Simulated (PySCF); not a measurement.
Isomers of [C7H14P]+.

All values: CAM-B3LYP/def2-SVPD (PySCF) at PBE0-D3(BJ)/def2-SVP geometries, gas phase, one conformer each. Core orbitals are frozen in the response; Δα² is half the sum of the squared differences of the principal polarisabilities.

Task: Rank by vertical ionisation energy (ΔSCF), highest first.
A. `[CH3:1][PH+:2]([CH:3]1[CH2:4][CH2:5]1)[CH:6]1[CH2:7][CH2:8]1` (charge +1) with C1–P2–C3–C4 -80°, C1–P2–C6–C7 153°
B. `[CH2:1]=[CH:2][CH2:3][P@H+:4]([CH3:5])[C:6](=[CH2:7])[CH3:8]` (charge +1) with C1–C2–C3–P4 106°, C2–C3–P4–C5 -61°, C3–P4–C6–C7 -117°
C. `[CH2:1]=[CH:2][P@@H+:3]([CH3:4])[CH:5]1[CH2:6][CH2:7][CH2:8]1` (charge +1) with C1–C2–P3–C4 123°, C2–P3–C5–C6 64°, P3–C5–C6–C7 139°, C5–C6–C7–C8 -18°, C6–C7–C8–C5 18°, P3–C5–C8–C7 -139°
D. `[CH3:1][C:2]1=[CH:3][CH2:4][P+:5]([CH3:6])([CH3:7])[CH2:8]1` (charge +1) with C2–C3–C4–P5 15°, C3–C4–P5–C6 94°, C4–P5–C8–C2 20°, C1–C2–C8–P5 167°
E. `[CH:1]#[C:2][CH2:3][PH+:4]([CH2:5][CH3:6])[CH2:7][CH3:8]` (charge +1) with C2–C3–P4–C5 177°, C3–P4–C5–C6 -57°, C3–P4–C7–C8 174°

Result: A (14.90 eV), C (14.59 eV), E (14.22 eV), B (13.70 eV), D (13.17 eV).

Task: Rank by mean static polarisability, highest first.
A. `[CH2:1]=[CH:2][CH2:3][P@H+:4]([CH3:5])[C:6](=[CH2:7])[CH3:8]` (charge +1) with C1–C2–C3–P4 106°, C2–C3–P4–C5 -61°, C3–P4–C6–C7 -117°
B. `[CH3:1][PH+:2]([CH:3]1[CH2:4][CH2:5]1)[CH:6]1[CH2:7][CH2:8]1` (charge +1) with C1–P2–C3–C4 -80°, C1–P2–C6–C7 153°
C. `[CH:1]#[C:2][CH2:3][PH+:4]([CH2:5][CH3:6])[CH2:7][CH3:8]` (charge +1) with C2–C3–P4–C5 177°, C3–P4–C5–C6 -57°, C3–P4–C7–C8 174°

Result: A (15.37 Å³), C (14.84 Å³), B (14.14 Å³).

Task: Rank by HOMO–LUMO gap, highest first.
A. `[CH3:1][PH+:2]([CH:3]1[CH2:4][CH2:5]1)[CH:6]1[CH2:7][CH2:8]1` (charge +1) with C1–P2–C3–C4 -80°, C1–P2–C6–C7 153°
B. `[CH2:1]=[CH:2][CH2:3][P@H+:4]([CH3:5])[C:6](=[CH2:7])[CH3:8]` (charge +1) with C1–C2–C3–P4 106°, C2–C3–P4–C5 -61°, C3–P4–C6–C7 -117°
C. `[CH2:1]=[CH:2][P@@H+:3]([CH3:4])[CH:5]1[CH2:6][CH2:7][CH2:8]1` (charge +1) with C1–C2–P3–C4 123°, C2–P3–C5–C6 64°, P3–C5–C6–C7 139°, C5–C6–C7–C8 -18°, C6–C7–C8–C5 18°, P3–C5–C8–C7 -139°
D. `[CH:1]#[C:2][CH2:3][PH+:4]([CH2:5][CH3:6])[CH2:7][CH3:8]` (charge +1) with C2–C3–P4–C5 177°, C3–P4–C5–C6 -57°, C3–P4–C7–C8 174°

Result: A (11.35 eV), D (10.47 eV), C (9.78 eV), B (9.02 eV).

All values together:

```tsv
SMILES	HOMO (eV)	LUMO (eV)	α (Å³)	Δα (Å³)	ΔSCF removal energy (eV)
C=C[P@@H+](C)C1CCC1	-13.92	-4.14	14.68	4.62	14.59
C[PH+](C1CC1)C1CC1	-14.22	-2.87	14.14	4.09	14.90
C#CC[PH+](CC)CC	-13.29	-2.82	14.84	5.47	14.22
CC1=CC[P+](C)(C)C1	-12.50	-2.80	14.33	3.53	13.17
C=CC[P@H+](C)C(=C)C	-12.92	-3.90	15.37	7.01	13.70
```

Conformers: `[CH2:1]=[CH:2][P@@H+:3]([CH3:4])[CH:5]1[CH2:6][CH2:7][CH2:8]1` (charge +1) with C1–C2–P3–C4 123°, C2–P3–C5–C6 64°, P3–C5–C6–C7 139°, C5–C6–C7–C8 -18°, C6–C7–C8–C5 18°, P3–C5–C8–C7 -139°; `[CH3:1][PH+:2]([CH:3]1[CH2:4][CH2:5]1)[CH:6]1[CH2:7][CH2:8]1` (charge +1) with C1–P2–C3–C4 -80°, C1–P2–C6–C7 153°; `[CH:1]#[C:2][CH2:3][PH+:4]([CH2:5][CH3:6])[CH2:7][CH3:8]` (charge +1) with C2–C3–P4–C5 177°, C3–P4–C5–C6 -57°, C3–P4–C7–C8 174°; `[CH3:1][C:2]1=[CH:3][CH2:4][P+:5]([CH3:6])([CH3:7])[CH2:8]1` (charge +1) with C2–C3–C4–P5 15°, C3–C4–P5–C6 94°, C4–P5–C8–C2 20°, C1–C2–C8–P5 167°; `[CH2:1]=[CH:2][CH2:3][P@H+:4]([CH3:5])[C:6](=[CH2:7])[CH3:8]` (charge +1) with C1–C2–C3–P4 106°, C2–C3–P4–C5 -61°, C3–P4–C6–C7 -117°.

Task: By how much does the ΔSCF value exceed −ε(HOMO) over the species that have both?

Result: By 0.67 to 0.93 eV, 0.75 eV on average, over 5 species.

Run times: 5 timed runs behind this (TDDFT CAM-B3LYP/def2-SVPD; inputs of 22 atoms) needed 2.3 to 12 min of wall time each (median 5.7 min), on one thread of various AMD EPYC and Arm Neoverse processors. The hosts were shared with other jobs.
